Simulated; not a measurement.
Geometry (Å), basis def2-TZVPD:
```xyz
2

La     0.00000     0.00000    -0.23656
O      0.00000     0.00000     1.68548
```

Output of a run of the program:

```
WARN dft: RAYON_NUM_THREADS=1 ignored (pool sized by the plan → 1); use --threads N
Functional definition: PBE-QIDH
integrals: 0.04 GiB planned
609 factors; integrals over basis functions are off by at most 6.4e-4 eV
mean field: 0.29 GiB planned
mean field evaluation 1: about -2886.6555 eV, gradient 5.1e1 eV
mean field evaluation 2: about -2886.7122 eV, gradient 5.1e1 eV
mean field evaluation 4: about -2897.3489 eV, gradient 7.6e0 eV
mean field evaluation 8: about -2897.8393 eV, gradient 1.0e0 eV
mean field evaluation 16: about -2897.8599 eV, gradient 9.9e-3 eV
mean field evaluation 32: about -2897.8032 eV, gradient 1.1e0 eV
mean field evaluation 64: about -2835.8907 eV, gradient 5.4e1 eV
mean field -2897.85989077 eV, -106.4943867457 hartree, gradient 8.4e-6 eV, S^2 0.752235; 4 other end points of the search recorded, 0 dependent functions left out
5 core orbitals not correlated
reference -2897.85990477 eV, -106.4943872604 hartree; 5, 4 occupied and 73, 74 virtual orbitals, 609 factors
second order -9.91484389 eV of doubles, -0.00000000 eV of singles
Total energy: -2901.16485274 eV, -106.6158418579 hartree
```

**Question.** Write an input that produces this run.

**Answer.** This is not unique; one that fits is 
Input:
```yaml
crystal:
  periodic: [false, false, false]
  atoms:
    - {symbol: La, position_ang: [-0.00000000, -0.00000000, -0.23655829]}
    - {symbol: O, position_ang: [0.00000000, 0.00000000, 1.68547780]}
basis:
  gaussian:
    orbitals: def2-TZVPD
hamiltonian:
  xc: {name: PBE-QIDH}
magnetization: {spin_polarized: true, initial_magnetization: 1}
correlation: {electrons: outside_noble_gas}
```
